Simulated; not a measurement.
Po, configuration [Xe] 4f14 5d9 6s2 6p4 5f1 (not the ground configuration).

Method: non-relativistic Kohn-Sham, MS2 meta-GGA, spin-polarised, spherical densities, point nucleus; open shells are filled with parallel spins first (spin-orbit coupling, left out, can overturn this in heavy ions); meta-GGA in the generalised Kohn-Sham scheme; relativity is left out, which matters for an element this heavy; computed with a radial shooting solver on a logarithmic mesh with Libxc functionals.

Energy parts (eV):
total: -562663.27
kinetic: 562535.76
electron-nucleus: -1337050.54
Hartree: 222060.20
exchange-correlation: -10208.69

Orbitals (lengths in bohr, moments of r in powers of bohr; r(max) is where P^2 peaks; r(90%) holds 90 % of the orbital's charge):
orbital  occ.  eigenvalue (eV)  r(90%)   r(max)
1s up       1        -83141.44  0.0320  0.01196
1s down     1        -83141.40  0.0320  0.01196
2s up       1        -14110.92   0.116  0.06483
2s down     1        -14110.80   0.116  0.06483
2p up       3        -13595.92   0.103  0.05029
2p down     3        -13595.80   0.103  0.05029
3s up       1        -3418.048   0.276   0.1763
3s down     1        -3418.013   0.276   0.1763
3p up       3        -3172.069   0.269   0.1656
3p down     3        -3172.012   0.268   0.1656
3d up       5        -2716.530   0.242   0.1298
3d down     5        -2716.411   0.242   0.1298
4s up       1        -794.1183   0.588   0.3896
4s down     1        -794.0009   0.588   0.3897
4p up       3        -684.5642   0.598   0.3879
4p down     3        -684.4201   0.598   0.3879
4d up       5        -483.2020   0.618   0.3782
4d down     5        -483.0093   0.618   0.3782
4f up       7        -209.8720   0.660   0.3305
4f down     7        -209.6430   0.659   0.3305
5s up       1        -151.7001    1.27   0.8378
5s down     1        -150.5433    1.27   0.8373
5p up       3        -113.5640    1.36   0.8756
5p down     3        -112.4233    1.36   0.8753
5d up       5         -50.1735    1.67   0.9811
5d down     4         -49.0714    1.67   0.9812
5f up       1          -0.4440    23.3    16.10
6s up       1         -22.0135    3.17    1.975
6s down     1         -20.0805    3.17    1.953
6p up       3         -13.4233    3.69    2.232
6p down     1         -11.6376    3.79    2.239

The highest occupied level is 5f up at -0.444 eV. Virial ratio -V/T = 2.00023. The density falls to 0.001 e/bohr^3 at r = 4.43 bohr. Spin moment in Bohr magnetons: 4. The spin density at the nucleus is -1.883 e/bohr^3 (1s -0.128, 2s -0.234, 3s -0.184, 4s 0.455, 5s -0.373, 6s -1.418).

Run on one thread of a shared host, so times are rough (Arm Neoverse N1): 0.35 s of CPU time, 0.35 s wall, 14 iterations on 2728 mesh points.
